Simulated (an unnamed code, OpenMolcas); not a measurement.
## CH4FOSi (SMILES [CH2][SiH](O)F): the energy, rung by rung

CH4FOSi: 8 atoms, total charge 0, spin state doublet. As SMILES, `[CH2][SiH](O)F`. Geometry: relaxed at PBE0-D4/def2-TZVP. This is one conformer, not always the lowest.

```xyz
8

C    -1.1379    0.5004    0.2127
Si    0.3683   -0.2753   -0.4832
O     1.3552   -0.8750    0.6717
F     1.1145    0.8551   -1.3323
H    -1.4963    1.4745   -0.1051
H    -1.7677   -0.0034    0.9398
H     0.1023   -1.4103   -1.3892
H     1.5539   -0.3233    1.4298
```

Quantity: the energy change with the C1–Si2 bond stretched from 1.832 to 2.106 Å, in eV. The values are calculated.

```json
{"level": "USVWN5/def2-SVP", "kind": "LDA", "program": "OpenMolcas", "value (eV)": "0.54", "less CCSD(T)/def2-SVP": "+0.05"}
{"level": "U-r2SCAN0/def2-SVP", "kind": "hybrid meta-GGA", "program": "unnamed code", "value (eV)": "0.55", "less CCSD(T)/def2-SVP": "+0.06", "CPU time (all runs)": "44 s"}
{"level": "UPBE0/def2-SVP", "kind": "global hybrid", "program": "OpenMolcas", "value (eV)": "0.51", "less CCSD(T)/def2-SVP": "+0.02"}
{"level": "U-wB97M-V/def2-SVP", "kind": "range-separated hybrid", "program": "unnamed code", "value (eV)": "0.53", "less CCSD(T)/def2-SVP": "+0.04", "CPU time (all runs)": "3.2 min"}
{"level": "UB2PLYP/def2-SVP", "kind": "double hybrid", "program": "unnamed code", "value (eV)": "0.50", "less CCSD(T)/def2-SVP": "+0.01", "CPU time (all runs)": "24 s"}
{"level": "RPA@PBE/def2-SVP", "kind": "RPA", "program": "unnamed code", "value (eV)": "0.46", "less CCSD(T)/def2-SVP": "-0.03", "CPU time (all runs)": "23 s"}
{"level": "RPA@PBE0/def2-SVP", "kind": "RPA", "program": "unnamed code", "value (eV)": "0.49", "less CCSD(T)/def2-SVP": "0.00", "CPU time (all runs)": "29 s"}
{"level": "ROCCSD(T)/def2-SVP", "kind": "coupled cluster or CI", "program": "OpenMolcas", "value (eV)": "0.49", "less CCSD(T)/def2-SVP": "0.00"}
```

Differences are taken from ROCCSD(T)/def2-SVP for orientation; it has basis-set and higher-order errors of its own. The first shape isn't each level's own minimum. The values span 0.46 to 0.55 eV. Times are those of the runs behind each value, whatever else they computed, on shared processors of several kinds: orders of magnitude only.

Hardware used for the timed runs behind this: one thread of Arm Neoverse V1 or Intel Xeon Platinum 8375C (Ice Lake). The hosts were shared, and the unnamed code was a development build.
